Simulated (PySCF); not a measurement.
Substituent chemical shifts

Parent skeleton `[O:1]=[C:2]=[C:3]([CH:4]=[O:5])[CH2:6][SiH3:7]`; one hydrogen on atom 6 is replaced by X. Hydrogens on one atom are averaged.

- GIAO PBE0/pcSseg-1 shieldings
- coordinates at the GFN2-xTB level
- run in PySCF 2.14.0 with density-fitted response routines
- single conformer, equivalent nuclei averaged, isolated molecule, non-relativistic Hamiltonian

Shifts are taken against calculated references (same method and geometry level): ¹⁷O (σref 336.08) vs H2O; ¹³C (σref 186.93), ²⁹Si (σref 349.16), ¹H (σref 31.72) against TMS.

Parent (X = H): O1 420.3, C2 210.5, C3 49.4, C4 186.2, O5 647.6, C6 4.1, Si7 -72.1, H(C4) 10.01, H(C6) 1.53 ppm. Effects are Δδ = δ(X) − δ(H), positive for deshielding.

Task: Give Δδ (ppm) for X = CH2CN, nPr, CH2Cl, OSiH3, CHCl2, ethynyl, OCH3, N=CH2, CH2F.

Result: 
```csv
X,SMILES,O1,C2,C3,C4,O5,C6,Si7,H(C4),H(C6)
CH2CN,N#CC[C@@H]([SiH3])C(=C=O)C=O,-17.8,-10.5,+2.0,+3.3,-75.9,+18.5,-4.3,-0.33,+0.56
nPr,CCC[C@@H]([SiH3])C(=C=O)C=O,+5.6,+1.6,+8.0,+0.6,-2.3,+15.7,+10.3,-0.03,+0.33
CH2Cl,O=C=C(C=O)[C@H]([SiH3])CCl,-16.3,-12.1,+6.5,+3.4,-89.3,+27.7,-8.9,-0.53,+0.75
OSiH3,O=C=C(C=O)[C@@H]([SiH3])O[SiH3],+4.0,-4.6,+14.6,-0.2,-5.6,+58.6,+4.4,-0.15,+2.88
CHCl2,O=C=C(C=O)[C@H]([SiH3])C(Cl)Cl,-17.9,-12.2,+6.6,+2.8,-66.4,+35.3,+2.8,-0.45,+0.79
ethynyl,C#C[C@@H]([SiH3])C(=C=O)C=O,+9.3,-2.4,+9.9,-0.9,-8.8,+4.4,+12.7,-0.07,+1.44
OCH3,CO[C@@H]([SiH3])C(=C=O)C=O,-31.5,-17.1,-3.7,+5.2,-2.8,+66.3,+6.6,-0.50,+2.40
N=CH2,C=N[C@H]([SiH3])C(=C=O)C=O,-0.5,-4.6,+12.3,+0.0,-6.2,+55.6,+15.2,-0.06,+2.63
CH2F,O=C=C(C=O)[C@H]([SiH3])CF,-1.0,-1.9,+5.9,-0.8,-14.6,+19.3,+4.1,-0.05,+0.67
```

Task: Which position responds most, and to which substituents?

Result: O5: from -89.3 ppm with CH2Cl to -2.3 ppm with nPr.

Unscaled 17O shifts of doubly bonded oxygen tend to come out too high, by tens of ppm or more. Experimental scales use liquid or dissolved standards, which lie at an offset from isolated H2O (liquid H2O: subtract about 36 ppm).

Cost: 10 timed runs behind this (PBE0/pcSseg-1 NMR shielding; inputs of 13 to 22 atoms) took 18 to 78 s of wall time each (median 47 s), on one thread of Arm Neoverse V2 or Intel Xeon Platinum 8259CL. The hosts were shared with other jobs.
